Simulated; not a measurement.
Reactions of H6InN3, SMILES `[NH2][In]([NH2])[NH2]`.

Computed with an electronic-structure code on PBE0-D4/def2-TZVP structures; ΔE is electronic, products minus reactants. CCSD(T)/CBS adds triple-zeta CCSD(T) − MP2 to the extrapolated MP2 energy (def2 sets, frozen cores). This one scheme is used for every species, atoms too. Functionals use def2-TZVPP. Open shells (•) are unrestricted, without spin–orbit coupling. Spin–orbit coupling would lower the free atoms: strongly for In. Elements past krypton have def2 core potentials. Bonds to Br, In are less sure, by a few kJ/mol each and by 10 to 20 or more in all where they break to atoms, as the def2 sets lack core-valence functions. Scalar relativity is left out up to krypton. One conformer a species, not always the lowest.

```csv
reaction,CCSD(T)/CBS(def2) (kJ/mol)
`[NH2][In]([NH2])[NH2]` + H₂O → `[NH2][In]([NH2])[OH]` + NH₃,-21
`[NH2][In]([NH2])[NH2]` + CH₃OH → `C[O][In]([NH2])[NH2]` + NH₃,-19
`[NH2][In]([NH2])[NH2]` + HCl → `[NH2][In]([NH2])[Cl]` + NH₃,?
`[NH2][In]([NH2])[NH2]` → 6 H• + In• + 3 N•,?
`[NH2][In]([NH2])[NH2]` + HBr → `[NH2][In]([NH2])[Br]` + NH₃,?
`[NH2][In]([NH2])[NH2]` + H₂ → `[NH2][InH][NH2]` + NH₃,-16
`[NH2][In]([NH2])[NH2]` + H₂S → `[NH2][In]([NH2])[SH]` + NH₃,-86
`[NH2][In]([NH2])[NH2]` + CH₄ → `[CH3][In]([NH2])[NH2]` + NH₃,24
`[NH2][In]([NH2])[NH2]` + `CNC` → `C[N](C)[In]([NH2])[NH2]` + NH₃,1
```

Q: Fill in the missing values. (Estimate.)

A: Computed: `[NH2][In]([NH2])[NH2]` + HCl → `[NH2][In]([NH2])[Cl]` + NH₃: -118.6 kJ/mol; `[NH2][In]([NH2])[NH2]` → 6 H• + In• + 3 N•: +3091.1 kJ/mol; `[NH2][In]([NH2])[NH2]` + HBr → `[NH2][In]([NH2])[Br]` + NH₃: -138.5 kJ/mol.

Largest T1 diagnostic: 0.015, for `[NH2][In]([NH2])[OH]`.

Wall-clock times of runs on species here (2 to 16 atoms): PBE0-D4/def2-TZVPP single point (18 runs), 0.05 to 11 s each on 2 to 4 threads, plus one NVIDIA H100 GPU for one of the runs; PBE0-D4/def2-TZVP vibrational analysis (18 runs), 0.15 s to 7.2 min each on 2 to 4 threads, plus one NVIDIA H100 GPU for one of the runs. They ran on various AMD EPYC, Arm Neoverse and Intel Xeon processors (where recorded). Some hosts and some GPUs were shared with other jobs. The program was a development build.
